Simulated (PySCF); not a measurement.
PySCF input file for Cl6GeSi, SMILES [Cl][Ge]([Cl])([Si](Cl)(Cl)Cl)[Cl], B3LYP/def2-SVP. Geometry: r2SCAN-D4/def2-SVP. The structure was generated by enumeration, and PubChem lists no compound with its InChIKey, so it may never have been made. One conformer was computed; it need not be the lowest.

```python
import numpy as np
from pyscf import gto, scf, dft, lo
from pyscf.data import radii
from pyscf.prop.polarizability import rks as pol

mol = gto.M(
    atom='''
    Si    0.00000001   -0.00000000   -1.36626854
    Cl   -1.67974973   -0.96980396   -2.02237687
    Cl    0.00000000    1.93960792   -2.02237688
    Cl    1.67974973   -0.96980396   -2.02237687
    Ge   -0.00000000    0.00000000    1.01082893
    Cl    1.74360796    1.00667253    1.76318538
    Cl    0.00000000   -2.01334505    1.76318538
    Cl   -1.74360796    1.00667253    1.76318538
    ''',
    basis='def2-SVP',
    charge=0,
    spin=0,
    symmetry=True,
    max_memory=1600,
    verbose=4,
)
mf = dft.RKS(mol, xc='b3lyp').density_fit(auxbasis='def2-universal-jkfit')
mf.grids.level = 3
mf.conv_tol = 1e-10
mf.max_cycle = 100
mf.kernel()
mf.analyze()

# [left out here: the lines that compute and print the populations, bond orders and multipoles]
```

Output:

```
PySCF version 2.14.0

[INPUT] verbose = 4
[INPUT] num. atoms = 8
[INPUT] num. electrons = 148
[INPUT] charge = 0
[INPUT] spin (= nelec alpha-beta = 2S) = 0
[INPUT] symmetry True subgroup None
[INPUT] Mole.unit = angstrom
[INPUT] Symbol           X                Y                Z      unit          X                Y                Z       unit  Magmom
[INPUT]  1 Si     0.000000010000   0.000000000000  -1.366268540000 AA    0.000000018897   0.000000000000  -2.581873353209 Bohr   0.0
[INPUT]  2 Cl    -1.679749730000  -0.969803960000  -2.022376870000 AA   -3.174266947512  -1.832663878919  -3.821738404955 Bohr   0.0
[INPUT]  3 Cl     0.000000000000   1.939607920000  -2.022376880000 AA    0.000000000000   3.665327757837  -3.821738423852 Bohr   0.0
[INPUT]  4 Cl     1.679749730000  -0.969803960000  -2.022376870000 AA    3.174266947512  -1.832663878919  -3.821738404955 Bohr   0.0
[INPUT]  5 Ge     0.000000000000   0.000000000000   1.010828930000 AA    0.000000000000   0.000000000000   1.910189836487 Bohr   0.0
[INPUT]  6 Cl     1.743607960000   1.006672530000   1.763185380000 AA    3.294941513012   1.902335378823   3.331937475037 Bohr   0.0
[INPUT]  7 Cl     0.000000000000  -2.013345050000   1.763185380000 AA    0.000000000000  -3.804670738749   3.331937475037 Bohr   0.0
[INPUT]  8 Cl    -1.743607960000   1.006672530000   1.763185380000 AA   -3.294941513012   1.902335378823   3.331937475037 Bohr   0.0

nuclear repulsion = 1594.27743305029
point group symmetry = C3v, use subgroup Cs
symmetry origin: [1.78757876e-09 2.17063134e-09 5.10737014e-10]
symmetry axis x: [ 8.66025405e-01 -4.99999999e-01  6.64640286e-10]
symmetry axis y: [-8.43851539e-10 -1.32313168e-10  1.00000000e+00]
symmetry axis z: [-4.99999999e-01 -8.66025405e-01 -5.36512333e-10]
num. orbitals of irrep A' = 97
num. orbitals of irrep A" = 61
number of shells = 68
number of NR pGTOs = 326
number of NR cGTOs = 158
basis = def2-SVP
ecp = {}


******** <class 'pyscf.df.df_jk.DFSymAdaptedRKS'> ********
method = DFSymAdaptedRKS
initial guess = minao
damping factor = 0
level_shift factor = 0
DIIS = <class 'pyscf.scf.diis.CDIIS'>
diis_start_cycle = 1
diis_space = 8
diis_damp = 0
SCF conv_tol = 1e-10
SCF conv_tol_grad = None
SCF max_cycles = 100
direct_scf = False
XC library pyscf.dft.libxc version 7.1.2
    S. Lehtola, C. Steigemann, M. J. T. Oliveira, and M. A. L. Marques,  SoftwareX 7, 1–5 (2018)
XC functionals = b3lyp
    P. J. Stephens, F. J. Devlin, C. F. Chabalowski, and M. J. Frisch,  J. Phys. Chem. 98, 11623 (1994)
radial grids:
    Treutler-Ahlrichs [JCP 102, 346 (1995); DOI:10.1063/1.469408] (M4) radial grids

becke partition: Becke, JCP 88, 2547 (1988); DOI:10.1063/1.454033
pruning grids: <function nwchem_prune>
grids dens level: 3
symmetrized grids: True
atomic radii adjust function: <function treutler_atomic_radii_adjust>
small_rho_cutoff = 0
Freeze 0 electrons in irreps []
    148 free electrons in irreps A' A"
Set gradient conv threshold to 1e-05
Initial guess from minao.
tot grids = 153104
******** <class 'pyscf.df.df.DF'> ********
auxbasis = def2-universal-jkfit
init E= -5127.040151756
HOMO (A') = -0.304830338298347  LUMO (A') = -0.0931060487338939  gap/eV = 5.76131
cycle= 1 E= -5126.7428316361  delta_E= 0.297  |g|= 0.811  |ddm|= 3.33
HOMO (A") = -0.30751887055136  LUMO (A') = -0.140882891710602  gap/eV = 4.53440
cycle= 2 E= -5126.3794068977  delta_E= 0.363  |g|= 1.46  |ddm|= 2.57
HOMO (A') = -0.301525184139873  LUMO (A') = -0.0687856178578108  gap/eV = 6.33317
cycle= 3 E= -5126.90492220463  delta_E= -0.526  |g|= 0.078  |ddm|=  1.7
HOMO (A') = -0.312441463251669  LUMO (A') = -0.0779887363081482  gap/eV = 6.37978
cycle= 4 E= -5126.90603164368  delta_E= -0.00111  |g|= 0.0331  |ddm|= 0.102
HOMO (A') = -0.310621415958392  LUMO (A') = -0.0751282953340464  gap/eV = 6.40809
cycle= 5 E= -5126.9063120366  delta_E= -0.00028  |g|= 0.00675  |ddm|= 0.0385
HOMO (A') = -0.310262474485662  LUMO (A') = -0.0746797134645889  gap/eV = 6.41053
cycle= 6 E= -5126.90632034951  delta_E= -8.31e-06  |g|= 0.00126  |ddm|= 0.00889
HOMO (A') = -0.310209012961915  LUMO (A') = -0.0746561883222348  gap/eV = 6.40972
cycle= 7 E= -5126.90632076398  delta_E= -4.14e-07  |g|= 0.000386  |ddm|= 0.002
HOMO (A') = -0.310227420217235  LUMO (A') = -0.0746671815931528  gap/eV = 6.40992
cycle= 8 E= -5126.90632080437  delta_E= -4.04e-08  |g|= 7.82e-05  |ddm|= 0.00057
HOMO (A') = -0.310232313627769  LUMO (A') = -0.0746707540545364  gap/eV = 6.40996
cycle= 9 E= -5126.90632080643  delta_E= -2.07e-09  |g|= 6.1e-06  |ddm|= 0.000121
HOMO (A') = -0.310232419702948  LUMO (A') = -0.0746708404040404  gap/eV = 6.40996
cycle= 10 E= -5126.90632080644  delta_E= -7.28e-12  |g|= 2.77e-06  |ddm|= 1.31e-05
HOMO (A') = -0.310232176210129  LUMO (A') = -0.0746705122297198  gap/eV = 6.40996
Extra cycle  E= -5126.90632080644  delta_E= -2.73e-12  |g|= 2.68e-06  |ddm|= 8.07e-06
converged SCF energy = -5126.90632080644
**** SCF Summaries ****
Total Energy =                       -5126.906320806443546
[...]
MO #140 (A' #86), energy= 0.987651733261686 occ= 0
MO #141 (A" #55), energy= 0.987652406223201 occ= 0
MO #142 (A' #87), energy= 1.04083957824264 occ= 0
MO #143 (A' #88), energy= 1.08324522273783 occ= 0
MO #144 (A" #56), energy= 1.08324664718681 occ= 0
MO #145 (A' #89), energy= 1.10425764883915 occ= 0
MO #146 (A" #57), energy= 1.10425874884217 occ= 0
MO #147 (A' #90), energy= 1.12184369784447 occ= 0
MO #148 (A' #91), energy= 1.31675317109025 occ= 0
MO #149 (A' #92), energy= 1.33214246707118 occ= 0
MO #150 (A" #58), energy= 1.33214248406877 occ= 0
MO #151 (A' #93), energy= 1.36938834556117 occ= 0
MO #152 (A" #59), energy= 1.40565479644573 occ= 0
MO #153 (A' #94), energy= 1.40565895313712 occ= 0
MO #154 (A" #60), energy= 2.44278254172613 occ= 0
MO #155 (A' #95), energy= 2.44278270308195 occ= 0
MO #156 (A' #96), energy= 2.4918471954637 occ= 0
MO #157 (A" #61), energy= 2.49184933663562 occ= 0
MO #158 (A' #97), energy= 2.53726445744208 occ= 0
 ** Mulliken pop on meta-lowdin orthogonal AOs  **
 ** Mulliken pop  **
pop of  0 Si 1s           1.99999
pop of  0 Si 2s           1.99981
pop of  0 Si 3s           1.06217
pop of  0 Si 4s           0.01372
pop of  0 Si 2px          1.99986
pop of  0 Si 2py          1.99986
pop of  0 Si 2pz          1.99987
pop of  0 Si 3px          0.62077
pop of  0 Si 3py          0.62077
pop of  0 Si 3pz          0.82096
pop of  0 Si 4px          0.01702
pop of  0 Si 4py          0.01702
pop of  0 Si 4pz          0.01399
pop of  0 Si 3dxy         0.01978
pop of  0 Si 3dyz         0.01241
pop of  0 Si 3dz^2        0.02021
pop of  0 Si 3dxz         0.01241
pop of  0 Si 3dx2-y2      0.01978
pop of  1 Cl 1s           2.00000
pop of  1 Cl 2s           1.99982
pop of  1 Cl 3s           1.86105
pop of  1 Cl 4s           0.00263
pop of  1 Cl 2px          1.99991
pop of  1 Cl 2py          1.99993
pop of  1 Cl 2pz          1.99993
pop of  1 Cl 3px          1.64705
pop of  1 Cl 3py          1.81937
pop of  1 Cl 3pz          1.87163
pop of  1 Cl 4px          0.00162
pop of  1 Cl 4py          0.00101
pop of  1 Cl 4pz          0.00135
pop of  1 Cl 3dxy         0.00491
pop of  1 Cl 3dyz         0.00124
pop of  1 Cl 3dz^2        0.00181
pop of  1 Cl 3dxz         0.00307
pop of  1 Cl 3dx2-y2      0.00331
pop of  2 Cl 1s           2.00000
pop of  2 Cl 2s           1.99982
pop of  2 Cl 3s           1.86105
pop of  2 Cl 4s           0.00263
pop of  2 Cl 2px          1.99994
pop of  2 Cl 2py          1.99991
pop of  2 Cl 2pz          1.99993
pop of  2 Cl 3px          1.90552
pop of  2 Cl 3py          1.56090
pop of  2 Cl 3pz          1.87163
pop of  2 Cl 4px          0.00070
pop of  2 Cl 4py          0.00193
pop of  2 Cl 4pz          0.00135
pop of  2 Cl 3dxy         0.00250
pop of  2 Cl 3dyz         0.00398
pop of  2 Cl 3dz^2        0.00181
pop of  2 Cl 3dxz         0.00033
pop of  2 Cl 3dx2-y2      0.00572
pop of  3 Cl 1s           2.00000
pop of  3 Cl 2s           1.99982
pop of  3 Cl 3s           1.86105
pop of  3 Cl 4s           0.00263
pop of  3 Cl 2px          1.99991
pop of  3 Cl 2py          1.99993
pop of  3 Cl 2pz          1.99993
pop of  3 Cl 3px          1.64705
pop of  3 Cl 3py          1.81937
pop of  3 Cl 3pz          1.87163
pop of  3 Cl 4px          0.00162
pop of  3 Cl 4py          0.00101
pop of  3 Cl 4pz          0.00135
pop of  3 Cl 3dxy         0.00491
pop of  3 Cl 3dyz         0.00124
pop of  3 Cl 3dz^2        0.00181
pop of  3 Cl 3dxz         0.00307
pop of  3 Cl 3dx2-y2      0.00331
pop of  4 Ge 1s           2.00000
pop of  4 Ge 2s           1.99997
pop of  4 Ge 3s           1.99976
pop of  4 Ge 4s           1.20588
pop of  4 Ge 5s           0.01221
pop of  4 Ge 2px          1.99999
pop of  4 Ge 2py          1.99999
pop of  4 Ge 2pz          1.99999
pop of  4 Ge 3px          1.99987
pop of  4 Ge 3py          1.99987
pop of  4 Ge 3pz          1.99989
pop of  4 Ge 4px          0.61322
pop of  4 Ge 4py          0.61322
pop of  4 Ge 4pz          0.81635
pop of  4 Ge 5px          0.01655
pop of  4 Ge 5py          0.01655
pop of  4 Ge 5pz          0.01689
pop of  4 Ge 3dxy         1.99947
pop of  4 Ge 3dyz         1.99945
pop of  4 Ge 3dz^2        1.99946
pop of  4 Ge 3dxz         1.99945
pop of  4 Ge 3dx2-y2      1.99947
pop of  4 Ge 4dxy         0.00745
pop of  4 Ge 4dyz         0.00504
pop of  4 Ge 4dz^2        0.00928
pop of  4 Ge 4dxz         0.00504
pop of  4 Ge 4dx2-y2      0.00745
pop of  4 Ge 5dxy         0.00329
pop of  4 Ge 5dyz         0.00262
pop of  4 Ge 5dz^2        0.00488
pop of  4 Ge 5dxz         0.00262
pop of  4 Ge 5dx2-y2      0.00329
pop of  5 Cl 1s           2.00000
pop of  5 Cl 2s           1.99982
pop of  5 Cl 3s           1.88189
pop of  5 Cl 4s           0.00240
pop of  5 Cl 2px          1.99992
pop of  5 Cl 2py          1.99993
pop of  5 Cl 2pz          1.99993
pop of  5 Cl 3px          1.63637
pop of  5 Cl 3py          1.82529
pop of  5 Cl 3pz          1.87831
pop of  5 Cl 4px          0.00125
pop of  5 Cl 4py          0.00075
pop of  5 Cl 4pz          0.00110
pop of  5 Cl 3dxy         0.00345
pop of  5 Cl 3dyz         0.00099
pop of  5 Cl 3dz^2        0.00130
pop of  5 Cl 3dxz         0.00241
pop of  5 Cl 3dx2-y2      0.00230
pop of  6 Cl 1s           2.00000
pop of  6 Cl 2s           1.99982
pop of  6 Cl 3s           1.88189
pop of  6 Cl 4s           0.00240
pop of  6 Cl 2px          1.99994
pop of  6 Cl 2py          1.99991
pop of  6 Cl 2pz          1.99993
pop of  6 Cl 3px          1.91974
pop of  6 Cl 3py          1.54191
pop of  6 Cl 3pz          1.87831
pop of  6 Cl 4px          0.00051
pop of  6 Cl 4py          0.00150
pop of  6 Cl 4pz          0.00110
pop of  6 Cl 3dxy         0.00172
pop of  6 Cl 3dyz         0.00312
pop of  6 Cl 3dz^2        0.00130
pop of  6 Cl 3dxz         0.00028
pop of  6 Cl 3dx2-y2      0.00402
pop of  7 Cl 1s           2.00000
pop of  7 Cl 2s           1.99982
pop of  7 Cl 3s           1.88189
pop of  7 Cl 4s           0.00240
pop of  7 Cl 2px          1.99992
pop of  7 Cl 2py          1.99993
pop of  7 Cl 2pz          1.99993
pop of  7 Cl 3px          1.63637
pop of  7 Cl 3py          1.82529
pop of  7 Cl 3pz          1.87831
pop of  7 Cl 4px          0.00125
pop of  7 Cl 4py          0.00075
pop of  7 Cl 4pz          0.00110
pop of  7 Cl 3dxy         0.00345
pop of  7 Cl 3dyz         0.00099
pop of  7 Cl 3dz^2        0.00130
pop of  7 Cl 3dxz         0.00241
pop of  7 Cl 3dx2-y2      0.00230
 [note: PySCF takes these on meta-Lowdin orbitals]
 ** Mulliken atomic charges  **
charge of    0Si =      0.72960
charge of    1Cl =     -0.21963
charge of    2Cl =     -0.21963
charge of    3Cl =     -0.21963
charge of    4Ge =      0.64152
charge of    5Cl =     -0.23741
charge of    6Cl =     -0.23741
charge of    7Cl =     -0.23741
Dipole moment(X, Y, Z, Debye): -0.00003,  0.00002, -1.27863
Mulliken charges [ 0.585  -0.1763 -0.1763 -0.1763  0.5517 -0.2026 -0.2026 -0.2026] spin [0. 0. 0. 0. 0. 0. 0. 0.]
lowdin charges [ 0.1039  0.0007  0.0007  0.0007 -0.1553  0.0164  0.0164  0.0164] spin [0. 0. 0. 0. 0. 0. 0. 0.]
meta_lowdin charges [ 0.7296 -0.2196 -0.2196 -0.2196  0.6415 -0.2374 -0.2374 -0.2374] spin [0. 0. 0. 0. 0. 0. 0. 0.]
IAO charges [ 0.8269 -0.2514 -0.2514 -0.2514  0.7068 -0.2598 -0.2598 -0.2598] spin [0. 0. 0. 0. 0. 0. 0. 0.]
bond order Si1-Cl2: Mayer 1.121, Wiberg (Lowdin) 1.357
bond order Si1-Cl3: Mayer 1.121, Wiberg (Lowdin) 1.357
bond order Si1-Cl4: Mayer 1.121, Wiberg (Lowdin) 1.357
bond order Si1-Ge5: Mayer 0.884, Wiberg (Lowdin) 0.927
bond order Ge5-Cl6: Mayer 1.068, Wiberg (Lowdin) 1.390
bond order Ge5-Cl7: Mayer 1.068, Wiberg (Lowdin) 1.390
bond order Ge5-Cl8: Mayer 1.068, Wiberg (Lowdin) 1.390
dipole / D [-0.      0.     -1.2786] traceless quadrupole (Buckingham) / D A [[ 4.253e-01 -1.000e-04 -0.000e+00]
 [-1.000e-04  4.253e-01  0.000e+00]
 [-0.000e+00  0.000e+00 -8.506e-01]]
ESP charges [ 0.0522  0.0057  0.0059  0.0057  0.0532 -0.0413 -0.0399 -0.0413]
Isotropic polarizability 102.519709282
Polarizability anisotropy 1.79007111929
```

Self-consistency was reached.

Cost: about 80 core-seconds (a rough figure).
